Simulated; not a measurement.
Geometry (Å), basis def2-TZVPD:
```xyz
6

B      0.01828    -0.01967     0.02477
F      1.23929    -0.49342    -0.23191
F     -0.51026    -0.29119     1.21981
N     -0.67924     0.73102    -0.92043
H     -1.59872     1.09645    -0.74685
H     -0.29927     0.94624    -1.82509
```

Output of a run of the program:

```
WARN dft: RAYON_NUM_THREADS=1 ignored (pool sized by the plan → 1); use --threads N
Functional definition: PBE0
integrals: 0.06 GiB planned
840 factors; their error is unknown
mean field: 0.84 GiB planned
mean field evaluation 1: about -7628.4267 eV, gradient 3.0e1 eV
mean field evaluation 2: about -7622.1235 eV, gradient 4.9e1 eV
mean field evaluation 4: about -7632.0746 eV, gradient 1.4e0 eV
mean field evaluation 8: about -7632.1006 eV, gradient 4.6e-2 eV
mean field evaluation 16: about -7632.1007 eV, gradient 4.9e-4 eV
integrals: 0.22 GiB planned
a density is far from that of the atoms, so the factors are made again for it
1189 factors; integrals over basis functions are off by at most 1.4e-3 eV
mean field: 0.96 GiB planned
mean field -7632.10082722 eV, -280.4745321767 hartree, gradient 2.5e-5 eV, S^2 0.750109; 0 other end points of the search recorded, 0 dependent functions left out
reference -7632.10085501 eV, -280.4745331979 hartree; 17, 16 occupied and 155, 156 virtual orbitals, 1189 factors
Total energy: -7632.10085501 eV, -280.4745331979 hartree
```

Problem. Write an input that produces this run.

Solution. This is not unique; one that fits is 
Input:
```yaml
crystal:
  periodic: [false, false, false]
  atoms:
    - {symbol: B, position_ang: [0.01827732, -0.01967071, 0.02476731]}
    - {symbol: F, position_ang: [1.23929023, -0.49341957, -0.23190531]}
    - {symbol: F, position_ang: [-0.51025756, -0.29119197, 1.21980641]}
    - {symbol: N, position_ang: [-0.67924097, 0.73102389, -0.92042913]}
    - {symbol: H, position_ang: [-1.59871957, 1.09644554, -0.74685486]}
    - {symbol: H, position_ang: [-0.29927426, 0.94624460, -1.82508776]}
basis:
  gaussian:
    orbitals: def2-TZVPD
hamiltonian:
  xc: {name: PBE0}
total_charge: -1
magnetization: {spin_polarized: true, initial_magnetization: 1}
```
